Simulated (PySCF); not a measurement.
Species: C5H10O2Si.
Geometry (GFN2-xTB, Å), atoms numbered from 1 in this order:
```xyz
18
C5H10O2Si angstrom
C      1.2712    1.4226   -0.9534
O      0.3168    0.4058   -1.1864
C      0.0586   -0.4047   -0.0767
C     -0.8712    0.0412    0.9483
C     -1.7081    1.2612    0.6381
O     -1.0135   -0.5991    1.9812
C      1.1717   -1.3708    0.3689
Si    -0.2144   -2.2945   -0.4734
H      2.2261    1.0066   -0.6167
H      0.9175    2.1397   -0.2060
H      1.4149    1.9306   -1.9053
H     -2.7157    1.1169    1.0213
H     -1.7298    1.4492   -0.4317
H     -1.2792    2.1246    1.1463
H      1.2888   -1.4354    1.4422
H      2.1116   -1.2319   -0.1479
H     -0.0369   -2.5894   -1.8825
H     -1.2171   -2.9660    0.3220
```

NICS = −σ at a ghost point: NICS(0) at the centroid of the ring atoms, NICS(1) 1 Å to either side along the normal of their mean plane, zz for the tensor component along that normal. Level: GIAO PBE0/pcSseg-1 (PySCF, non-relativistic, gas phase) on the GFN2-xTB geometry, one conformer.

Ring bond lengths (Å), with Mayer bond orders in brackets: C3–C7 1.540 (0.89), C7–Si8 1.867 (0.97), Si8–C3 1.950 (0.77).

Task: What do the NICS probes read (ppm)?

Result: 
| ring | type | NICS(0) | NICS(1), two faces | NICS(1)zz, two faces | rms pucker (Å) | centre to ring atoms, mean (Å) |
| --- | --- | --- | --- | --- | --- | --- |
| C3–C7–Si8 | 3-membered ring with Si; formal bonds all single | -27.6 | -7.2 / -8.0 | -13.8 / -20.0 | 0.00 | 1.03 |

Task: What can be read from them?

Result: 
- C3–C7–Si8: mean NICS(1)zz -16.9 ppm, shielded. C3, C7, Si8 have four or more neighbours; no verdict on aromaticity is drawn. The two faces differ by 6.2 ppm, so no symmetry operation interchanges them. NICS(0) lies 20 ppm below the mean NICS(1).

Task: How shielded are the nuclei of the rings and their hydrogens (means over atoms taken as equivalent)?

Result: 
```
atoms                  environment  σ isotropic (ppm)
   C3   sp3 carbon bound to oxygen              107.6
   C7  sp3 carbon bound to silicon              173.2
  Si8                 SiH2 silicon              448.5
  H15           methylene hydrogen              29.58
  H16           methylene hydrogen              30.23
  H17                Si–H hydrogen              28.61
  H18                Si–H hydrogen              28.85
```

The PBE0/pcSseg-1 NMR shielding run behind this (18 atoms in its input) took 1.7 min (wall time) on one thread of Intel Xeon at 2.5 GHz, with a peak memory of 0.9 GiB. The machine was shared with other jobs.
